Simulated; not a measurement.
Two isomers of CH5FNSi: A = `C[N][SiH2]F`•, B = `[CH2][SiH](N)F`•.

Gas-phase electronic energies from the program, PBE0-D4/def2-TZVP geometries. CBS: MP2 limit from def2 TZ/QZ plus the TZ coupled-cluster correction, frozen cores. DFT in def2-TZVPP. B3LYP here is the variant with VWN-RPA as its local correlation; programs differ in this. Open shells (•) are unrestricted, without spin–orbit coupling. One conformer a species, not always the lowest.

Which is lower in electronic energy at CCSD(T)/CBS, and by how much? (Best estimate.)

The program gave: B, by 120.7 kJ/mol.

Give E(B) − E(A) in kJ/mol with ωB97M-V, CCSD/def2-TZVPP, B3LYP-D4, HF/def2-TZVPP, B3LYP, B2PLYP, r2SCAN-D4. (Best estimate.)

The calculation gave: ωB97M-V -113.8, CCSD/def2-TZVPP -115.5, B3LYP-D4 -104.6, HF/def2-TZVPP -101.1, B3LYP -103.2, B2PLYP -112.2, r2SCAN-D4 -111.9. None reverses the order clearly.

Does the order hold for the free energy at 298.15 K (harmonic terms from PBE0-D4)? (Estimate.)

The calculation gave: Yes: G(B) − G(A) = -114.5 kJ/mol, for one conformer each. Modes under 60 cm⁻¹, often nearly free rotors, make the harmonic entropy too high.

Largest T1 diagnostic: 0.015.

In def2-TZVPP, CCSD(T) changes the Hartree–Fock value by −14.4 kJ/mol (the triples alone add +0.1 kJ/mol) and MP2 changes it by −31.5 kJ/mol. From PBE to PBE0 (25 % exact exchange), in def2-TZVPP and without D4, E(B) − E(A) moves by −7.7 kJ/mol.

Wall times of runs on species here (9 atoms): PBE0-D4/def2-TZVPP single point (2 runs), 3.4 to 4 s each; r2SCAN-D4/def2-TZVPP single point (2 runs), 6 to 6.5 s each; PBE0-D4/def2-TZVP relaxation (2 runs), 29 to 30 s each; CCSD(T)/def2-TZVPP single point (2 runs), 2.9 to 3.7 min each. They ran on 4 threads of Arm Neoverse V1 or Arm Neoverse V2. The hosts were shared, so the times are rough. The program was a development build.
